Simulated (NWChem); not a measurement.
System: AlH₃SOF₂; SMILES of its parts S.[OH][Al]([F])[F]

```xyz
8

Al     0.0207    -0.6215    -0.0789
F      1.2462    -1.2466     0.8600
F     -1.5105    -0.6999     0.5846
O      0.1773    -0.6046    -1.7810
H      0.4625    -1.3495    -2.3112
S      0.2227     1.8541     0.0592
H      0.0501     1.8583    -1.2845
H     -1.0984     1.9877     0.3190
```
Atoms are numbered in this order, from 1.

Level: PBE0/def2-SVP (NWChem), optimised geometry, unscaled harmonic frequencies. 

List the harmonic frequencies with IR intensities, and the thermochemistry.


```json
[
 {"frequency (cm⁻¹)": "78", "IR intensity (km/mol)": "18.4"},
 {"frequency (cm⁻¹)": "110", "IR intensity (km/mol)": "2.8"},
 {"frequency (cm⁻¹)": "121", "IR intensity (km/mol)": "30.4"},
 {"frequency (cm⁻¹)": "162", "IR intensity (km/mol)": "65.7"},
 {"frequency (cm⁻¹)": "221", "IR intensity (km/mol)": "10.9"},
 {"frequency (cm⁻¹)": "241", "IR intensity (km/mol)": "25.6"},
 {"frequency (cm⁻¹)": "256", "IR intensity (km/mol)": "71.4"},
 {"frequency (cm⁻¹)": "332", "IR intensity (km/mol)": "172.4"},
 {"frequency (cm⁻¹)": "445", "IR intensity (km/mol)": "53.7"},
 {"frequency (cm⁻¹)": "494", "IR intensity (km/mol)": "2.4"},
 {"frequency (cm⁻¹)": "598", "IR intensity (km/mol)": "167.2"},
 {"frequency (cm⁻¹)": "691", "IR intensity (km/mol)": "78.1"},
 {"frequency (cm⁻¹)": "923", "IR intensity (km/mol)": "136.7"},
 {"frequency (cm⁻¹)": "928", "IR intensity (km/mol)": "135.0"},
 {"frequency (cm⁻¹)": "1180", "IR intensity (km/mol)": "0.1"},
 {"frequency (cm⁻¹)": "2695", "IR intensity (km/mol)": "22.7"},
 {"frequency (cm⁻¹)": "2722", "IR intensity (km/mol)": "21.7"},
 {"frequency (cm⁻¹)": "3991", "IR intensity (km/mol)": "93.2"}
]
```

```
Item                                                                                Value
-----------------------------------------------------------------------  ----------------
zero-point energy                                                           23.1 kcal/mol
thermal correction to the enthalpy at 298.15 K (with zero-point energy)     29.0 kcal/mol
heat capacity Cv                                                         26.3 cal/(mol K)
entropy at 298.15 K and 1 atm (symmetry number 1)                        89.8 cal/(mol K)
dipole moment                                                                      3.74 D
```

Rigid rotor and harmonic oscillator; modes under 100 cm⁻¹ make the entropy uncertain.
